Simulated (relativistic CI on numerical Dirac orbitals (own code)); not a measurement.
Computed by Dirac-Coulomb-Breit CI, separate exchange-only KLI orbitals for each configuration, QED by a radiative potential, unscaled Slater integrals (own radial code, finite nucleus).

The strongest absorption lines from the ground level of an ion, among the configurations computed and to levels below about 1170 eV (vacuum wavelength in Å, gf): 10.735 (1.4), 26.592 (4.1), 26.715 (0.95), 26.855 (4.9), 26.899 (8.6), 27.154 (1.4), 33.281 (0.86), 33.320 (1.1).

(1) Which ion is it?
A. Ds LXVI
B. Fm LVI
C. Th XLVI
D. Fm LVIII

Results:

(1) B. Fm LVI has 45 electrons and the ground level 4s2.4p6.4d9 2D_5/2; the strongest line goes to 4s2.4p6.4d8.4f 2F°_7/2. The pattern of lines fixes the number of electrons, and along that sequence the line energies rise steadily with the charge (about as its square where n changes within one kind of shell, about linearly where n is kept but much faster in heavy ions where fine structure, which grows about as Z⁴, sets the gap, and irregularly where shells cross), which fixes Z. Configurations outside the model, such as inner-shell arrays, can give stronger lines. At this charge energies of transitions that change n are usually good to better than 1 %, and those within a shell (Δn = 0) to a few per cent.

LS names give the leading component of a level, which can be under half, so a name can repeat, a term be missing and a line seem to break the LS rules.

The calculation behind this took 0.57 s of wall time on one thread of Intel Xeon 6975P-C (Granite Rapids). The host was shared with other jobs.
